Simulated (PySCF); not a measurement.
Atom-mapped SMILES (the numbers label the heavy atoms): `[BH2:1][BH:2][CH:3]1[CH:4]=[CH:5]1` (H(Xn): hydrogen on atom n).

Geometry: PBE0-D3(BJ)/def2-SVP; GIAO shifts from PySCF 2.14, gas phase, non-relativistic, averaged over equivalent atoms.

At PBE0/STO-3G (31 basis functions, 1.7 s wall time on 1 thread of an Arm Neoverse V2, shared host):
| atoms | δ (ppm) |
| --- | --- |
| B1 | 108.7 |
| B2 | 101.2 |
| C4/C5 | 98.5 |
| C3 | 21.6 |
| H(B1) | 9.12 |
| H(B2) | 8.22 |
| H(C4)/H(C5) | 6.02 |
| H(C3) | 1.56 |

Referencing at the same level of theory: ¹¹B (σ = 128.75 ppm) against BF3·OEt2; TMS for ¹³C (σ = 234.69 ppm), ¹H (σ = 32.60 ppm).

Task: Estimate the result of repeating the calculation with mPW1PW91/pcSseg-2.

Result: 
| atoms | δ at mPW1PW91/pcSseg-2 | change |
| --- | --- | --- |
| B1 | 108.1 | -0.6 |
| B2 | 106.6 | +5.4 |
| C4/C5 | 121.3 | +22.8 |
| C3 | 20.4 | -1.2 |
| H(B1) | 9.56 | +0.44 |
| H(B2) | 8.19 | -0.03 |
| H(C4)/H(C5) | 7.38 | +1.36 |
| H(C3) | 2.06 | +0.50 |

Referencing at the same level of theory: ¹¹B (99.12 ppm) vs BF3·OEt2; ¹³C (183.53 ppm) and ¹H (31.29 ppm) vs TMS.

The largest change is at C4/C5 (alkene CH). Cost: 264 basis functions, 22 s wall time on 1 thread of an Arm Neoverse V2, shared host.

A carbon bonded to boron is broadened by the quadrupolar boron nucleus and is often missing from a measured spectrum.
